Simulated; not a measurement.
Ideal-gas functions of CH₃ClFGeN, SMILES `C=[N][GeH]([F])[Cl]` at 800 K and 1 bar, from a frequency run at PBE0-D4/def2-TZVP.

Molar mass 156.1 g/mol, point group C1 (symmetry number 1), electronic degeneracy 1, moments of inertia 164.343, 199.924, 312.65 u Å². Harmonic wavenumbers (cm⁻¹, unscaled): 90, 138, 195, 230, 345, 424, 572, 616, 708, 720, 741, 1136, 1216, 1506, 1746, 2222, 3009, 3096.

Use S(trans) = R[1.5 ln M + 2.5 ln T − 1.1517]; rotational temperatures θ = 24.2544 K / I; S(rot) = R[ln(√π/σ · √(T³/θAθBθC)) + 1.5]; for each mode x = 1.438777 ν̃/T, S = R[x/(eˣ − 1) − ln(1 − e⁻ˣ)] and H = RT x/(eˣ − 1); 1 cm⁻¹ = 0.0119627 kJ/mol; R = 8.31446 J/(mol·K).

Problem. By hand: the entropy, in J/(mol·K).

Solution. Translation 192.4. Rotation: θ = 0.1476, 0.1213, 0.0776 K, giving 127.9. Vibration, mode by mode: 23.46, 19.92, 17.07, 15.71, 12.41, 10.77, 8.44, 7.88, 6.85, 6.72, 6.52, 3.68, 3.29, 2.18, 1.55, 0.78, 0.24, 0.21, in all 147.7. Electronic 0.0. Sum 468.0 J/(mol·K).

Problem. By hand: H − E and G − E in kJ/mol, counted from the electronic energy.

Solution. Zero-point energy ½ × 18710 × 0.0119627 = 111.9; thermal vibration 56.2; translation, rotation and pV give 4 RT = 26.6. H − E = 194.7 kJ/mol, and G − E = 194.7 − 800 × 468.0/1000 = -179.7 kJ/mol.

Vibration gives 32 % of the entropy, 43.4 J/(mol·K) of it from the modes under 150 cm⁻¹: soft modes count most, and the harmonic formula is weakest for them. The sum counts one conformer and one mirror image; others add a mixing term.

Wall-clock times of runs on this molecule (8 atoms): PBE0-D4/def2-TZVP relaxation, 28 s; PBE0-D4/def2-TZVP vibrational analysis, 76 s. They ran on 4 threads of Intel Xeon 6975P-C. The hosts were shared, and the program was a development build.
